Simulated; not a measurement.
Input (RI-MP2/aug-cc-pV(T+d)Z): A basis named .json is the Basis Set Exchange file of that set.

Input:
```yaml
crystal:
  periodic: [false, false, false]
  atoms:
    - {symbol: C, position_ang: [-1.02295599, 0.16202151, -0.18222466]}
    - {symbol: S, position_ang: [0.50216921, -0.03524627, 0.06037744]}
    - {symbol: H, position_ang: [-1.89697145, -0.40818871, 0.12730887]}
basis:
  gaussian:
    orbitals: aug-cc-pV_T+d_Z.json
    fitting: {mean_field: def2-universal-jkfit, correlation: aug-cc-pVTZ-RIFIT.json}
magnetization: {spin_polarized: true, initial_magnetization: 1}
correlation: {method: mp2, electrons: outside_noble_gas}
```

Output:

```
WARN dft: RAYON_NUM_THREADS=1 ignored (pool sized by the plan → 1); use --threads N
Functional definition: HF
integrals: 0.04 GiB planned
221 factors; integrals over basis functions are off by at most 1.3e0 eV
299 factors; integrals over basis functions are off by at most 7.2e-1 eV
mean field: 0.18 GiB planned
mean field evaluation 1: about -11861.4666 eV, gradient 1.0e1 eV
mean field evaluation 2: about -11862.1176 eV, gradient 5.3e0 eV
mean field evaluation 4: about -11862.3393 eV, gradient 8.0e-1 eV
mean field evaluation 8: about -11862.3753 eV, gradient 3.0e-1 eV
mean field evaluation 16: about -11862.3097 eV, gradient 2.2e0 eV
mean field evaluation 32: about -11859.9980 eV, gradient 9.2e0 eV
mean field -11862.44393319 eV, -435.9367738914 hartree, gradient 1.5e-6 eV, S^2 1.002101; 4 other end points of the search recorded, 0 dependent functions left out
6 core orbitals not correlated
reference -11862.44393319 eV, -435.9367738914 hartree; 6, 5 occupied and 112, 113 virtual orbitals, 299 factors
second order -8.03190048 eV of doubles, -0.00000000 eV of singles
Total energy: -11870.47583367 eV, -436.2319407898 hartree
```

The determinant is spin-contaminated: <S^2> is 1.00 against 0.75 for a pure state.
